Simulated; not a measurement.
The numbers below are computed, except where a source is named.
Ar, 18 electrons, occupied as [Ar].

Level of theory: non-relativistic Kohn-Sham, r2SCAN, spin-polarised, spherical densities, point nucleus; meta-GGA in the generalised Kohn-Sham scheme (a radial shooting solver on a logarithmic mesh with Libxc functionals).

Energy parts (eV):
| part | energy |
|---|---|
| total | -14354.488 |
| kinetic | 14338.251 |
| electron-nucleus | -34158.499 |
| Hartree | 6306.006 |
| exchange-correlation | -840.246 |

Orbitals (lengths in bohr, moments of r in powers of bohr; r(max) is where P^2 peaks; r(90%) holds 90 % of the orbital's charge):
\begin{tabular}{lrrrrrr}
orbital & occ. & eigenvalue (eV) & <r^2> & r(max) & <r> & r(90%) \\ \hline
1s & 2 & -3121.957 & 0.009989 & 0.05655 & 0.08621 & 0.154 \\
2s & 2 & -300.2748 & 0.2041 & 0.3401 & 0.4148 & 0.647 \\
2p & 6 & -233.1181 & 0.1764 & 0.2819 & 0.3769 & 0.623 \\
3s & 2 & -25.1730 & 2.344 & 1.182 & 1.419 & 2.16 \\
3p & 6 & -10.7272 & 3.304 & 1.295 & 1.658 & 2.62 \\
\end{tabular}

The highest occupied level is 3p at -10.727 eV. The electron density at the nucleus is 3842 e/bohr^3. Summed over all electrons, <r^2> = 26.00 bohr^2, which gives a Langevin (diamagnetic) susceptibility term of -20.6 x 10^-6 cm^3/mol. The density falls to 0.001 e/bohr^3 at r = 3.72 bohr. Virial ratio -V/T = 2.00113.

The run behind this needed 0.15 s of wall time on one thread (processor not recorded).
